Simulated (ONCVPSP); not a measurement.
# PBE ONCV dataset for Rh, scalar-relativistic all-electron reference.

The input file (ONCVPSP 4.0.1):

```
# ATOM AND REFERENCE CONFIGURATION
# atsym  z   nc   nv     iexc    psfile
  Rh 45.00    6    4        4      upf
#
#   n    l    f
    1    0    2.00
    2    0    2.00
    2    1    6.00
    3    0    2.00
    3    1    6.00
    3    2   10.00
    4    0    2.00
    4    1    6.00
    4    2    8.00
    5    0    1.00
#
# PSEUDOPOTENTIAL AND OPTIMIZATION
# lmax
    2
#
#   l,   rc,      ep,       ncon, nbas, qcut
    0    1.60    0.00    4    8    8.50
    1    1.25    0.00    4    7    6.40
    2    1.65    0.00    4    9   10.50
#
# LOCAL POTENTIAL
# lloc, lpopt,  rc(5),   dvloc0
    2    5    1.65    0.00
#
# VANDERBILT-KLEINMAN-BYLANDER PROJECTORs
# l, nproj, debl
    0    2    0.60
    1    1    2.40
    2    0    1.50
#
# MODEL CORE CHARGE
# icmod, fcfact, rcfact
    0    0.00    0.00
#
# LOG DERIVATIVE ANALYSIS
# epsh1, epsh2, depsh
   -5.00    5.00    0.04
#
# OUTPUT GRID
# rlmax, drl
    6.00    0.01
#
# TEST CONFIGURATIONS
# ncnf
    4
# nvcnf
#   n    l    f
    4
    4    0    2.00
    4    1    6.00
    4    2    8.00
    5    0    0.00
#
    4
    4    0    2.00
    4    1    6.00
    4    2    7.00
    5    0    0.00
#
    4
    4    0    2.00
    4    1    6.00
    4    2    6.00
    5    0    0.00
#
    4
    4    0    2.00
    4    1    6.00
    4    2    7.00
    5    0    2.00
#
```

Command:

```bash
oncvpsp.x < Rh.dat > Rh.out
```

The program printed (shortened: citation, most of the input echo, consistency checks and plot data are left out):

```
ONCVPSP  (Optimized Norm-Conservinng Vanderbilt PSeudopotential)
scalar-relativistic version 4.0.1

test_data: rc < rc(lloc) for l = 0.  Not allowed.
test_data: rc < rc(lloc) for l = 1.  Not allowed.
ERROR: test_data found   2 ERROR; stopping
```

The run stopped because the input breaks a rule of the program: no channel may have a smaller radius than the local channel.

The run took about 0.02 s on one core of a shared server CPU.
